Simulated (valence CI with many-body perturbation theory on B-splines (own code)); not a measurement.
# A CI+MBPT run for Db⁸²⁺

Method: relativistic CI+MBPT: five valence electrons over a frozen Dirac-Fock core [Ar], radial functions for each j: 7 s, 7 p, 8 d, 6 f, 4 g, 1 h, with the one-electron correlation potential Σ1 (screened to all orders), the two-electron term Σ2, the three-electron term Σ3, Breit, model QED; selected single and double excitations, second order for the rest, scaled by the run's own slope (own B-spline code, finite nucleus).

Command, and the settings that its task file holds:

```sh
python run_cv.py task.json out
```

```
atom Db  Z=105  mass_number=268  rms_radius_fm=5.9599
core [Ar]
valence 3d5
avg = 1
basis = M
beyond = 1
breit = 1
cap = 32000
capref = 2200
cscale = 1
de = 0.0
dress = 0
eps = 2e-08
extrap = 1
h = 0.27
hh = 1
l2 = 3
lcore = 6
maxit = 60
n2 = 5
natural = 1
nlev = 190
nno = [4, 4, 5, 4, 3, 1]
nroot = 40
nsp = [3, 3, 3, 2, 1, 0]
pt2 = 1
qed = 1
rpa = 1
s1 = 1
s2 = 1
s3 = 1
screen = 1
tol = 2e-05
whole = 1
```

Roughly how long does this run take on one core of Intel(R) Xeon(R) Processor @ 2.30GHz, and how much memory?

38 s on 1 thread of Intel(R) Xeon(R) Processor @ 2.30GHz (shared host), peak memory 1.1 GiB.

Log. The first blocks belong to the next ion, which gives the ionisation energy. Fields: 2J, parity (1 odd), roots, reference size, generating configurations, candidates as configurations/state functions, variational space P, stored matrix elements, Davidson steps; e2 is the range of second-order energies in hartree. The first line gives the box (bohr), its intervals, the orbitals and the steps of their self-consistent field. Window is the range of levels sought, series limit the energy at which the first omitted orbital would enter, core excitation an estimate of the first excitation out of the core, left out the lowest levels not solved, and shifts from estimates the range by which levels moved from their first estimate, all in cm⁻¹.

```
rmax 1.4 intervals 54 orbitals 59 references ['3d5', '3d4 4s', '3d4 4p'] scf 3 t 0.6
2J=0 par=0 roots 2 ref 17 generators 2 cand 2409/4463 P 1549/2844 nnz 1.6e+06 it 4
2J=0 par=0 roots 2 ref 17 generators 4 cand 873/1636 P 1918/3619 nnz 2.6e+06 it 4
   second order: generators 4 cand 504/861 e2 -0.00001 -0.00000
reference levels 1767, estimated 36, window 6526219 1/cm; series limit 69458850, core excitation 4078887
2J=5 par=0 roots 8 ref 152 generators 4 cand 3258/42457 P 452/6378 nnz 9.7e+06 it 5
2J=5 par=0 roots 8 ref 152 generators 5 cand 3019/38714 P 1889/25820 nnz 1.3e+08 it 7
   second order: generators 6 cand 3264/64238 e2 -0.00083 -0.00042
2J=11 par=0 roots 3 ref 67 generators 3 cand 2922/33687 P 488/6364 nnz 1e+07 it 4
2J=11 par=0 roots 3 ref 67 generators 3 cand 2652/29890 P 2038/25020 nnz 1.3e+08 it 5
   second order: generators 3 cand 1102/11234 e2 -0.00021 -0.00019
2J=7 par=0 roots 6 ref 137 generators 3 cand 3239/44983 P 356/6386 nnz 1.1e+07 it 5
2J=7 par=0 roots 6 ref 137 generators 3 cand 3061/41222 P 1521/24298 nnz 1.3e+08 it 5
   second order: generators 3 cand 1896/23310 e2 -0.00115 -0.00076
2J=3 par=0 roots 6 ref 127 generators 3 cand 3214/32820 P 492/6384 nnz 1e+07 it 5
2J=3 par=0 roots 6 ref 127 generators 3 cand 2949/29043 P 2261/25436 nnz 1.3e+08 it 5
   second order: generators 4 cand 2862/54835 e2 -0.00021 -0.00015
2J=9 par=0 roots 5 ref 107 generators 3 cand 3130/41432 P 405/6399 nnz 1e+07 it 4
2J=9 par=0 roots 5 ref 107 generators 3 cand 2914/37624 P 1682/24964 nnz 1.3e+08 it 5
   second order: generators 3 cand 1637/19059 e2 -0.00081 -0.00047
2J=1 par=0 roots 4 ref 74 generators 3 cand 2951/16965 P 875/6399 nnz 9.3e+06 it 5
2J=1 par=0 roots 4 ref 74 generators 3 cand 2427/13140 P 2845/17787 nnz 6e+07 it 5
   second order: generators 3 cand 457/1752 e2 -0.00001 -0.00000
2J=13 par=0 roots 1 ref 35 generators 1 cand 2253/23670 P 530/6400 nnz 1.2e+07 it 4
2J=13 par=0 roots 1 ref 35 generators 1 cand 1956/19798 P 1795/19741 nnz 9.4e+07 it 5
   second order: generators 1 cand 691/6457 e2 -0.00003 -0.00003
left out: unestimated 12004299, estimated 9103738, shifts from estimates -496 to 159
operators 1.0
```

The Davidson iterations converged.

No measured spectrum was set against this ion. As an estimate, large intervals hold to a few tenths of a per cent, small ones and those within an open d or f shell to about a per cent. Excitations out of the core, of the other parity, are not computed and may begin above about 405 eV (a cautious bound); beyond it only levels of the ground parity were kept, without lifetimes. Only levels of the ground parity were solved; by the run's estimate the other parity begins above the list, which can be wrong where configurations are misplaced.

```
Valence energy                            : -2238.658 hartree
Ionisation energy                         : 11443 eV (NIST: 11440 ± 170 eV (theoretical))
Reference configurations for the orbitals : 3d5, 3d4 4s, 3d4 4p
Radial orbitals                           : 59
Box radius                                : 1.381 bohr
Largest variational space                 : 25820
Lowest levels                             : (3d3/2^4 3d5/2) J=5/2 0.00, (3d3/2^3 3d5/2^2) J=5/2 [a] 349.58, (3d3/2^3 3d5/2^2) J=11/2 363.75, (3d3/2^3 3d5/2^2) J=7/2 [a] 364.84, (3d3/2^3 3d5/2^2) J=3/2 [a] 370.16, (3d3/2^3 3d5/2^2) J=9/2 375.36, (3d3/2^3 3d5/2^2) J=5/2 [b] 383.38, (3d3/2^3 3d5/2^2) J=7/2 [b] 389.33, (3d3/2^3 3d5/2^2) J=1/2 394.21, (3d3/2^3 3d5/2^2) J=3/2 [b] 423.02, (3d3/2^2 3d5/2^3) J=5/2 [a] 713.41, (3d3/2^2 3d5/2^3) J=11/2 723.95, (3d3/2^2 3d5/2^3) J=7/2 [a] 726.54, (3d3/2^2 3d5/2^3) J=9/2 [a] 728.24 eV
```

Levels are named by their leading jj configuration (3d3/2^4 stands for four electrons in 3d with j = 3/2), which in mixed levels can hold well under half, so a name can repeat and another be missing. Letters in brackets count levels of one name in rising energy.
